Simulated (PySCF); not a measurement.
Molecule: SMILES Clc1cn[se]c1, C3H2ClNSe.

Atom-mapped SMILES (the numbers label the heavy atoms): `[Cl:1][c:2]1[cH:3][n:4][se:5][cH:6]1`. Hydrogens are named by the atom that carries them.

Geometry PBE0-D3(BJ)/def2-SVP throughout; GIAO in PySCF 2.14, gas phase, one conformer, non-relativistic; equivalent atoms averaged; functional PBE0.

Problem. How do the absolute shieldings σ depend on the basis set? (ppm; last column core-seconds on shared hosts with different chips, so compare them loosely)

Solution. 
```
  basis set  functions    Cl1     C6     C3     C2      N4     Se5  H(C3)  H(C6)  core-s
     STO-3G         49  953.4  106.5  111.1  125.9     3.7  2014.0  24.04  25.09     3.8
   pcSseg-0         78  804.8   28.7   21.2   55.7  -153.8   740.7  24.26  24.75      15
      6-31G         80  819.9   50.4   46.0   74.5  -101.2  1036.1  24.00  24.30     7.8
     6-31G*        110  804.6   48.2   42.9   73.6   -75.6   975.1  23.78  23.87      10
    cc-pVDZ        111  806.9   46.2   40.9   68.7   -88.5   950.0  23.00  23.03      11
   def2-SVP        116  814.8   45.0   38.9   66.3   -92.5   851.3  23.24  23.14      10
   pcSseg-1        143  766.8   27.7   19.5   53.3  -116.3   712.1  22.79  22.78      11
aug-cc-pVDZ        173  799.3   44.8   38.7   69.0   -85.1   969.0  22.70  22.73      24
  def2-TZVP        221  744.5   29.5   21.6   54.9  -112.5   808.0  22.85  22.88      27
    cc-pVTZ        225  778.9   32.0   23.8   56.9  -108.9   852.1  22.75  22.70      41
   pcSseg-2        278  756.6   21.9   14.1   48.9  -123.7   711.6  22.64  22.61      34
```

Problem. Which nucleus moves most, in ppm?

Solution. Se5 (selenium bonded to C, N, in a 5-membered ring): from 711.6 ppm with pcSseg-2 to 2014.0 ppm with STO-3G. The smallest spread is 1.63 ppm, at H(C3). Proton shifts span only some 12 ppm, so a few tenths of a ppm matter as much there as several ppm in carbon.

Problem. Taking the largest basis, pcSseg-2 (278 functions), as the yardstick, rank the others by their worst heavy-atom deviation.

Solution. pcSseg-1 10.2 ppm (143 functions), pcSseg-0 48.3 ppm (78 functions), def2-TZVP 96.4 ppm (221 functions), def2-SVP 139.6 ppm (116 functions), cc-pVTZ 140.5 ppm (225 functions), cc-pVDZ 238.4 ppm (111 functions), aug-cc-pVDZ 257.4 ppm (173 functions), 6-31G* 263.5 ppm (110 functions), 6-31G 324.4 ppm (80 functions), STO-3G 1302.4 ppm (49 functions).

Relativistic effects, spin–orbit coupling among them, are left out; they matter for Se and for the light atoms bonded to it.

A small basis that lands close on one nucleus may do so by chance; judge by the trend and by all nuclei.
